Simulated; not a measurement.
Reaction (formal exchange of groups at a C–Si bond): `C[SiH2][Al]([F])[F]` + `O[SiH](Cl)Br` → `C[Si](O)(Cl)Br` + `[F][Al]([F])[SiH3]`

Program: an electronic-structure code. Geometries: PBE0-D4/def2-TZVP. ΔE: electronic, gas phase. CCSD(T)/CBS adds triple-zeta CCSD(T) − MP2 to the extrapolated MP2 energy (def2 sets, frozen cores). DFT in def2-TZVPP. For Br outer-core shells are correlated without core-valence functions, which leaves a few kJ/mol of doubt a bond. Scalar relativity is left out up to krypton. One conformer a species, not always the lowest.

| level | ΔE (eV) |
| --- | --- |
| PBE-D4 | -0.22 |
| PBE0-D4 | -0.23 |
| r2SCAN | -0.23 |
| HF/def2-TZVPP | -0.20 |
| HF/def2-QZVPP | -0.20 |
| MP2/def2-QZVPP | -0.23 |
| SCS-MP2/def2-QZVPP | -0.21 |
| MP2/CBS(def2) | -0.23 |

**Question.** What does CCSD(T)/CBS give? (Best estimate.)

**Answer.** Computed: -0.23 eV. The listed levels differ from it by 0.01, 0.00, 0.00, 0.03, 0.03, 0.00, 0.02, 0.00 eV.

Largest T1 diagnostic among the species: 0.014.

The D4 term adds −0.04 eV with B3LYP and −0.02 eV with PBE0; it sums over pairs of atoms, weighted by their polarisabilities, and B3LYP, whose exchange is more repulsive, gets the larger term.

B3LYP here is the variant with VWN-RPA as its local correlation; programs differ in this.

CCSD(T)/CBS has its own doubt, a few kJ/mol and more with outer-core shells, so smaller differences from it don't rank the levels.

Wall times of runs on species here (6 to 10 atoms): PBE-D4/def2-TZVPP single point (4 runs), 2.1 to 4.7 s each; MP2/def2-QZVPP single point (4 runs), 14 to 43 s each; PBE0-D4/def2-TZVP relaxation (4 runs), 18 to 62 s each; PBE0-D4/def2-TZVP vibrational analysis (3 runs), 77 s to 5.1 min each. They ran on 2 to 4 threads of Arm Neoverse N1 or Arm Neoverse V1 (where recorded). Some hosts were shared with other jobs. The program was a development build.
